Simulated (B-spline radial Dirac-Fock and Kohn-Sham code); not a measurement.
**Bh⁶⁺: input and output of one calculation**

ΔSCF core binding energies without Breit or QED terms, calculated with a radial B-spline solver. Keys: rel is the Hamiltonian (dirac, or spin-free x2c and nr, where L3 and M5 stand for the whole 2p and 3d shells), method is hf or an exchange,correlation pair (spin-unpolarised, also for the hole states), nuc the nuclear model, radius_factor scales its radius, rmax is the box in bohr, h the logarithmic mesh step, order the B-spline order, points the quadrature points per cell, c_factor scales the speed of light, and damp, ndamp, maxit and tol steer the iteration. The run stops when the commutator error falls below 10·tol·max(1, Z/10), or the numerical noise floor, and the energy has settled to about 1e-8 Ha; the virial ratio is −V/T.

Input (task.json):

```json
{"items": [{"Z": 107, "q": 6, "cfg": [[1, 0, 2], [2, 0, 2], [2, 1, 6], [3, 0, 2], [3, 1, 6], [3, 2, 10], [4, 0, 2], [4, 1, 6], [4, 2, 10], [4, 3, 14], [5, 0, 2], [5, 1, 6], [5, 2, 10], [5, 3, 14], [6, 0, 2], [6, 1, 6], [6, 2, 1]], "A": 270, "rrms": 5.9733, "do": "settings", "holes": ["K", "L3", "M5"],
  "settings": [{"rel": "dirac", "method": "hf", "nuc": "fermi", "radius_factor": 1.0, "rmax": 45.0, "h": 0.3, "order": 8, "points": 10, "c_factor": 1.0, "maxit": 60, "damp": 0.5, "ndamp": 3, "tol": 1e-08}]}]}
```

Command: `python xray2_run.py task.json out`

Ground-state iterations:

```
iter   energy (Ha)        error
   1   -41741.10879748  7.17e+00
   2   -41757.21019865  7.37e-01
   3   -41762.64048743  1.74e-01
   4   -41762.90016273  7.63e-02
   5   -41762.92974839  1.93e-02
   6   -41762.93210703  4.51e-03
   7   -41762.93226561  1.44e-03
   8   -41762.93229558  1.87e-04
   9   -41762.93229591  5.32e-06
  10   -41762.93229591  5.51e-07
```

The ground state converged in 10 iterations, with total energy -41762.93230 Ha, virial ratio 1.73568 and highest orbital energy -71.91 eV. ΔSCF binding energies: K (1s) 170190.9 eV, L3 (2p3/2) 24629.2 eV, M5 (3d5/2) 5528.5 eV.
